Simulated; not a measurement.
Kinetic energies: the exact non-interacting value of the Kohn-Sham orbitals and orbital-free approximations, as 100 (|E| - |E exact|)/|E exact|, negative where the magnitude is too small. Species: Si2+ [Ne] 3s2; B4+ 1s1; Rg [Rn] 5f14 6d10 7s1; Bi4+ [Xe] 4f14 5d10 6s1; Zn [Ar] 3d10 4s2. Method: non-relativistic Kohn-Sham, r2SCAN, spin-polarised, spherical densities, point nucleus; meta-GGA in the generalised Kohn-Sham scheme; computed with a radial shooting solver on a logarithmic mesh with Libxc functionals. Every spin shell is full or empty, so the densities are truly spherical. Functionals are evaluated on that one density, not self-consistently.

| functional | Si2+ | B4+ | Rg | Bi4+ | Zn |
|---|---|---|---|---|---|
| exact (hartree) | 288.053 | 12.5002 | 40075.5 | 20092.3 | 1778.17 |
| Thomas-Fermi | -7.52 | -8.29 | -4.14 | -4.55 | -6.33 |
| TF + vW/5 | +5.20 | +11.71 | +2.20 | +2.45 | +3.54 |
| LC94 | +0.20 | +2.31 | +0.05 | +0.04 | -0.08 |
| APBEK | +0.34 | +2.16 | +0.06 | +0.06 | +0.01 |
| revAPBEK | +0.73 | +3.05 | +0.17 | +0.20 | +0.25 |
| Thakkar | +0.04 | +2.51 | -0.85 | -0.77 | -0.53 |
| Pearson | -1.70 | -2.26 | -0.74 | -0.81 | -1.27 |
| LKT | +32.52 | +62.70 | +14.09 | +15.72 | +23.38 |
| PG1 | +26.48 | +55.39 | +10.95 | +12.26 | +18.52 |
| DePristo-Kress | +0.06 | +3.01 | -0.19 | -0.18 | -0.17 |
| Ernzerhof | +0.24 | +6.77 | -0.44 | -0.45 | -0.46 |

Run times: 5 timed runs behind this took 0.08 to 0.57 s of wall time each (median 0.26 s), on one thread (processor not recorded).
